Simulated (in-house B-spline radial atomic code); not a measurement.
Successive ionisation energies of thorium; each step leads to the configuration of the next row (after the last: [Kr] 4d10 4f9). Dirac energy differences include first-order Breit, QED and recoil terms. NIST's values go from ground level to ground level; the uncertainty of those that are theory runs from under 0.1 % in few-electron ions to several per cent in heavy many-electron ones. Computed with a B-spline radial code for spherical atoms: Dirac-Hartree-Fock, average of the configuration, finite nuclei.

| ion | configuration | ionisation energy (eV) | tabulated value (eV) | tabulated kind | computed minus tabulated (eV) | highest orbital | largest mean radius (bohr) |
| --- | --- | --- | --- | --- | --- | --- | --- |
| Th25+ | [Kr] 4d10 4f14 5s2 5p3 | 744.8 | 750 | tabulated theory | -5.2 | 5p3/2 | 0.72495 |
| Th26+ | [Kr] 4d10 4f14 5s2 5p2 | 777.0 | 830 | tabulated theory | -53.0 | 5p3/2 | 0.71952 |
| Th27+ | [Kr] 4d10 4f14 5s2 5p1 | 809.5 | 870 | tabulated theory | -60.5 | 5p3/2 | 0.71423 |
| Th28+ | [Kr] 4d10 4f14 5s2 | 941.3 | 970 | tabulated theory | -28.7 | 5s1/2 | 0.6438 |
| Th29+ | [Kr] 4d10 4f14 5s1 | 978.4 | 1010 | tabulated theory | -31.6 | 5s1/2 | 0.63941 |
| Th30+ | [Kr] 4d10 4f14 | ? | ? | tabulated theory | ? | ? | ? |
| Th31+ | [Kr] 4d10 4f13 | ? | ? | tabulated theory | ? | ? | ? |
| Th32+ | [Kr] 4d10 4f12 | ? | ? | tabulated theory | ? | ? | ? |
| Th33+ | [Kr] 4d10 4f11 | 1342.9 | 1310 | tabulated theory | 32.9 | 4f7/2 | 0.35821 |
| Th34+ | [Kr] 4d10 4f10 | 1406.9 | 1380 | tabulated theory | 26.9 | 4f7/2 | 0.35582 |

Q: Fill in the row of Th30+.

A: ionisation energy (eV): 1157.4; tabulated value (eV): 1090; computed minus tabulated (eV): 67.4; highest orbital: 4f7/2; largest mean radius (bohr): 0.36543.

Q: Fill in the row of Th31+.

A: ionisation energy (eV): 1218.1; tabulated value (eV): 1160; computed minus tabulated (eV): 58.1; highest orbital: 4f7/2; largest mean radius (bohr): 0.36302.

Q: Fill in the row of Th32+.

A: ionisation energy (eV): 1279.9; tabulated value (eV): 1240; computed minus tabulated (eV): 39.9; highest orbital: 4f7/2; largest mean radius (bohr): 0.36061.

Where a p, d or f electron is removed, the computed value is a mean over both j, so it misses the tabulated one by a part of the spin-orbit splitting; averaging over terms and missing correlation add to the gap, relatively most at low charge.

Timing: 11 timed runs behind this took 0.77 to 1.6 s of wall time each (median 1 s), on one thread (processor not recorded).
